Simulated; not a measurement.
Results of a calculation; reference values are marked as such.
Charge is removed step by step from the 6p3/2 level of neutral darmstadtium, starting from [Hg] 5f14 6p(1/2: 2, 3/2: 4) 6d9 7s1. Level of theory: Dirac Kohn-Sham, PBE, spin-unpolarised, spherical densities, point nucleus; open shells fill j = l - 1/2 first (a radial shooting solver on a logarithmic mesh with Libxc functionals).

removed (e),E - E(0) (eV),eigenvalue (eV),E minus straight line (eV)
0,0.000,-45.128,0.000
0.1,4.565,-46.183,-0.505
0.2,9.237,-47.261,-0.903
0.3,14.018,-48.362,-1.193
0.4,18.910,-49.484,-1.371
0.5,23.916,-50.625,-1.436
0.6,29.036,-51.785,-1.386
0.7,34.273,-52.963,-1.219
0.8,39.629,-54.157,-0.933
0.9,45.105,-55.368,-0.528
1,50.703,-56.594,0.000

Removing the whole electron costs 50.703 eV by Delta-SCF, against 45.128 eV from minus the eigenvalue at the starting occupation. Slater's transition state (half an electron removed) gives 50.625 eV. Integrating minus the eigenvalue over the occupation (Janak's theorem) gives 50.703 eV. The mean slope of the eigenvalue, de/dn, is 11.5 eV per electron.

Time and hardware: 11 timed runs behind this needed 0.25 to 0.26 s of wall time each (median 0.26 s), on one thread (processor not recorded).
